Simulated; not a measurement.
All-electron atom: Cd25+ in [Ar] 3d5.

Calculated with a radial shooting solver on a logarithmic mesh with Libxc functionals: non-relativistic Kohn-Sham, PBE, spin-polarised, spherical densities, point nucleus; open shells are filled with parallel spins first (spin-orbit coupling, left out, can overturn this in heavy ions); relativity is left out, which matters for an element this heavy.

Energy parts (eV):
part                       energy
total                 -138714.596
kinetic                138684.395
electron-nucleus      -306102.863
Hartree                 31910.039
exchange-correlation    -3206.167

Orbitals (lengths in bohr, moments of r in powers of bohr; r(max) is where P^2 peaks; r(90%) holds 90 % of the orbital's charge):
[
 {"orbital": "1s up", "occ.": "1", "eigenvalue (eV)": "-26650.49", "<r>": "0.03171", "<r^2>": "0.001345", "r(max)": "0.02099", "r(90%)": "0.0564"},
 {"orbital": "1s down", "occ.": "1", "eigenvalue (eV)": "-26650.38", "<r>": "0.03171", "<r^2>": "0.001345", "r(max)": "0.02099", "r(90%)": "0.0564"},
 {"orbital": "2s up", "occ.": "1", "eigenvalue (eV)": "-4716.261", "<r>": "0.1368", "<r^2>": "0.02194", "r(max)": "0.1163", "r(90%)": "0.210"},
 {"orbital": "2s down", "occ.": "1", "eigenvalue (eV)": "-4701.746", "<r>": "0.1365", "<r^2>": "0.02187", "r(max)": "0.1161", "r(90%)": "0.210"},
 {"orbital": "2p up", "occ.": "3", "eigenvalue (eV)": "-4468.324", "<r>": "0.1168", "<r^2>": "0.01656", "r(max)": "0.09116", "r(90%)": "0.189"},
 {"orbital": "2p down", "occ.": "3", "eigenvalue (eV)": "-4457.864", "<r>": "0.1165", "<r^2>": "0.01648", "r(max)": "0.09102", "r(90%)": "0.189"},
 {"orbital": "3s up", "occ.": "1", "eigenvalue (eV)": "-1555.899", "<r>": "0.3496", "<r^2>": "0.1390", "r(max)": "0.3243", "r(90%)": "0.509"},
 {"orbital": "3s down", "occ.": "1", "eigenvalue (eV)": "-1540.867", "<r>": "0.3511", "<r^2>": "0.1402", "r(max)": "0.3251", "r(90%)": "0.511"},
 {"orbital": "3p up", "occ.": "3", "eigenvalue (eV)": "-1459.740", "<r>": "0.3375", "<r^2>": "0.1313", "r(max)": "0.3091", "r(90%)": "0.501"},
 {"orbital": "3p down", "occ.": "3", "eigenvalue (eV)": "-1443.722", "<r>": "0.3392", "<r^2>": "0.1326", "r(max)": "0.3101", "r(90%)": "0.504"},
 {"orbital": "3d up", "occ.": "5", "eigenvalue (eV)": "-1293.479", "<r>": "0.3013", "<r^2>": "0.1058", "r(max)": "0.2491", "r(90%)": "0.465"},
 {"orbital": "3d down", "occ.": "0", "eigenvalue (eV)": "-1273.627", "<r>": "0.3034", "<r^2>": "0.1074", "r(max)": "0.2505", "r(90%)": "0.469"}
]

The highest occupied level is 3d up at -1293.5 eV. For comparison, the ionisation energy in NIST's Atomic Spectra Database is 1320 eV (theoretical). In exact Kohn-Sham theory the highest level is minus the ionisation energy, but local and semilocal functionals leave it too shallow, through self-interaction and a potential that decays too fast; potentials with the right tail come closer.

Timing: the run behind this took 0.11 s on one thread (processor not recorded).
